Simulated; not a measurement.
Reactions of `Cl[SiH2]S[SiH2]Cl`.

Gas-phase electronic energies from the program, PBE0-D4/def2-TZVP geometries. CCSD(T)/CBS is the MP2 limit (def2-TZVPP, def2-QZVPP) plus CCSD(T) − MP2 in def2-TZVPP, frozen cores. This one scheme is used for every species, atoms too. DFT in def2-TZVPP. No spin–orbit coupling; open shells (•) take unrestricted orbitals. Spin–orbit coupling would lower the free atoms: a little for Cl, S, Si. For Ge outer-core shells are correlated without core-valence functions, so the limit isn't a true one: a few kJ/mol of doubt a bond, and 10 to 20 or more in all where bonds break to atoms. Scalar relativity is left out up to krypton. Each species was taken in one conformer, which may not be the lowest.

```tsv
reaction	ωB97X-V (eV)
`Cl[SiH2]S[SiH2]Cl` + `F[Si](F)(Cl)[S][GeH2][Cl]` → `Cl[SiH2][S][GeH2][Cl]` + `F[Si](F)(Cl)S[SiH2]Cl`	0.00
`Cl[SiH2]S[SiH2]Cl` + CH₃OH → `CO[SiH2]S[SiH2]Cl` + HCl	-0.02
`Cl[SiH2]S[SiH2]Cl` + H₂ → `[SiH3]S[SiH2]Cl` + HCl	0.79
`Cl[SiH2]S[SiH2]Cl` + `N[Si](F)(F)Cl` → `F[Si](F)(Cl)N[SiH2]Cl` + `S[SiH2]Cl`	0.00
`Cl[SiH2]S[SiH2]Cl` → Cl• + `[SiH2]S[SiH2]Cl`•	4.84
`Cl[SiH2]S[SiH2]Cl` → `S[SiH2]Cl` + `[SiH]Cl`	2.81
`Cl[SiH2]S[SiH2]Cl` + `CO[SiH2]S` → `CO[SiH2][SiH2]Cl` + `SS[SiH2]Cl`	1.81
`Cl[SiH2]S[SiH2]Cl` → 2 Cl• + 4 H• + S• + 2 Si•	29.14
`Cl[SiH2]S[SiH2]Cl` + `C=CN[SiH2]Cl` → `C=CN([SiH2]Cl)[SiH2]Cl` + `S[SiH2]Cl`	0.11
`Cl[SiH2]S[SiH2]Cl` + `N[SiH](O)O` → `O[SiH](O)N[SiH2]Cl` + `S[SiH2]Cl`	-0.09
```

Question: Give the CCSD(T)/CBS values in the same order. (Estimate.)

Answer: the program gave: 0.00, -0.01, 0.81, 0.01, 4.86, 2.73, 1.86, 28.92, 0.09, -0.06 eV.

Largest T1 diagnostic: 0.014, for `[SiH2]S[SiH2]Cl`•.

Wall-clock times of runs on species here (2 to 14 atoms): PBE0-D4/def2-TZVPP single point (21 runs), 0.05 to 15 s each on 2 to 4 threads, plus one NVIDIA H100 GPU for 7 of the runs; PBE0-D4/def2-TZVP vibrational analysis (13 runs), 0.15 s to 3.3 min each on 2 to 4 threads, plus one NVIDIA H100 GPU for 3 of the runs. They ran on various AMD EPYC, Arm Neoverse and Intel Xeon processors (where recorded). Some hosts and some GPUs were shared, and the program was a development build.
